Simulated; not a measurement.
Results of a calculation; reference values are marked as such.
U V, 88 electrons, occupied as [Rn] 5f2.

Level of theory: Dirac Kohn-Sham, BLYP, spin-unpolarised, spherical densities, point nucleus; open shells are shared between the two j in proportion to 2j + 1; speed of light set to 685.18 atomic units (5 times the physical value, a model run) (a radial shooting solver on a logarithmic mesh with Libxc functionals).

Energy parts (eV):
part                       energy
total                  -700479.39
kinetic                 704504.87
electron-nucleus      -1661951.90
Hartree                 268833.53
exchange-correlation    -11865.89

Orbitals (lengths in bohr, moments of r in powers of bohr; r(max) is where P^2 peaks):
orbital	occ.	eigenvalue (eV)	r(max)	small-component weight
1s1/2	2	-100970.2	0.01082	4.47e-03
2s1/2	2	-17583.63	0.05867	1.01e-03
2p1/2	2	-17011.56	0.04530	1.01e-03
2p3/2	4	-16900.15	0.04561	1.01e-03
3s1/2	2	-4458.107	0.1588	3.50e-04
3p1/2	2	-4178.967	0.1487	3.48e-04
3p3/2	4	-4153.791	0.1493	3.46e-04
3d3/2	4	-3634.711	0.1163	3.43e-04
3d5/2	6	-3627.774	0.1165	3.43e-04
4s1/2	2	-1151.793	0.3467	1.25e-04
4p1/2	2	-1023.172	0.3433	1.21e-04
4p3/2	4	-1016.694	0.3445	1.21e-04
4d3/2	4	-778.0914	0.3320	1.13e-04
4d5/2	6	-776.4659	0.3324	1.13e-04
4f5/2	6	-446.8037	0.2823	9.98e-05
4f7/2	8	-446.3358	0.2825	9.97e-05
5s1/2	2	-281.0819	0.7141	3.99e-05
5p1/2	2	-231.3493	0.7361	3.66e-05
5p3/2	4	-229.8065	0.7385	3.64e-05
5d3/2	4	-143.4411	0.7945	2.93e-05
5d5/2	6	-143.1205	0.7954	2.92e-05
5f5/2	0.857143	-46.2486	0.9821	1.55e-05
5f7/2	1.14286	-46.2008	0.9828	1.55e-05
6s1/2	2	-71.0914	1.509	9.95e-06
6p1/2	2	-56.3300	1.638	8.20e-06
6p3/2	4	-56.0477	1.643	8.15e-06

The highest occupied level is 5f7/2 at -46.201 eV. The density falls to 0.001 e/bohr^3 at r = 3.51 bohr.

Time and hardware: the calculation behind this needed 0.25 s of wall time on one thread (processor not recorded).
